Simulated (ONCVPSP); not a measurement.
PBE ONCV dataset for Pa (Z = 91), scalar-relativistic all-electron reference.

Pa, optimised norm-conserving Vanderbilt (ONCV), made with ONCVPSP 4.0.1 (PBE, scalar-relativistic). Core [Xe] 4f14 5d10, reference 5f2 6s2 6p6 6d1 7s1.5 (charge +0.5). Waves: 6s+7s: rc 2.25 bohr, ncon 4, nbas 9, qcut 5.7 1/bohr, 2 projectors; 6p: rc 3.15 bohr, ncon 3, nbas 7, qcut 5.1 1/bohr, 1 projector; 6d: rc 3.00 bohr, ncon 4, nbas 8, qcut 3.4 1/bohr, 2 projectors, debl 1.1 Ha; 5f: rc 2.00 bohr, ncon 4, nbas 8, qcut 9.7 1/bohr, 2 projectors, debl 0.5 Ha. Local part: polynomial inside 1.65 bohr (lpopt 5, dvloc0 0 Ha). Core correction: Teter function fitted to the true core (icmod 2), fcfact 0.4.

All-electron outer shells of the reference configuration (PBE, scalar-relativistic, ld1.x):

| shell | level (eV) | outermost node (bohr) | outermost maximum (bohr) |
| --- | --- | --- | --- |
| 5d | -95.94 | 0.43 | 0.82 |
| 6s | -48.52 | 0.80 | 1.39 |
| 6p | -25.25 | 0.91 | 1.65 |
| 7s | -6.57 | 1.79 | 3.50 |
| 5f | -5.18 | 0.45 | 1.11 |
| 6d | -4.98 | 1.10 | 2.43 |

Estimate the cutoffs (Ha) at which the residual kinetic energy of the hardest occupied pseudo-wave falls to 1 and 0.1 mHa per electron.

33 Ha and 37 Ha.

What does a ghost test show?

No bound ghost flagged; GHOST(+) flagged for s at 14.5 eV.

Which valence shell sets the plane-wave cutoff?

5f: 33 Ha for 1 mHa per electron, against 11 Ha for 6s.

Tests: 5f2 6s2 6p6 6d1 7s2; 5f2 6s2 6p6 6d1 7s1; 5f2 6s2 6p6 6d1 7s0; 5f2 6s2 6p6 6d0 7s2. Which has the largest error in its energy relative to the reference configuration, and how large is it?

5f2 6s2 6p6 6d1 7s0, with -6.6 meV (all-electron minus pseudo) on +15.74 eV.

Timing: the ONCVPSP run behind this took 9.8 s of wall time on one thread (processor not recorded).
